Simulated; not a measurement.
Q: The mean radii <r> (bohr) of the occupied orbitals of an atom or ion are listed with their occupations. Calculated with a radial shooting solver on a logarithmic mesh with Libxc functionals: scalar-relativistic Kohn-Sham, PBE, spin-polarised, spherical densities, point nucleus.

orbital  occ.      <r>
1s down     1  0.01341
1s up       1  0.01341
2s up       1  0.05633
2s down     1  0.05633
2p up       3  0.05269
2p down     3  0.05269
3s up       1   0.1454
3s down     1   0.1454
3p up       3   0.1500
3p down     3   0.1500
3d up       5   0.1365
3d down     5   0.1365
4s up       1   0.3145
4s down     1   0.3145
4p up       3   0.3394
4p down     3   0.3394
4d up       5   0.3520
4d down     5   0.3520
4f up       7   0.3474
4f down     7   0.3473
5s up       1   0.6535
5s down     1   0.6521
5p up       3   0.7371
5p down     3   0.7351
5d up       5   0.8656
5d down     5   0.8626
6s up       1    1.446
6s down     1    1.456
6p up       3    1.789
6p down     3    1.816
5f up       5    1.437

Name the element and its charge. Open shells, if any, are filled with parallel spins first.

A: Z = 93, neptunium, charge +2: Np2+ in [Rn] 5f5. The 1s radius gives Z: for a bare nucleus <r> = (2 gamma + 1)/(2Z) with gamma = sqrt(1 - (Z/c)^2), 0.01327 bohr for Z = 93, and screening makes it slightly larger (0.01341 here). The occupations add up to 91, and the charge is Z minus that.

Cost: the run behind this took 0.37 s of wall time on one thread (processor not recorded).
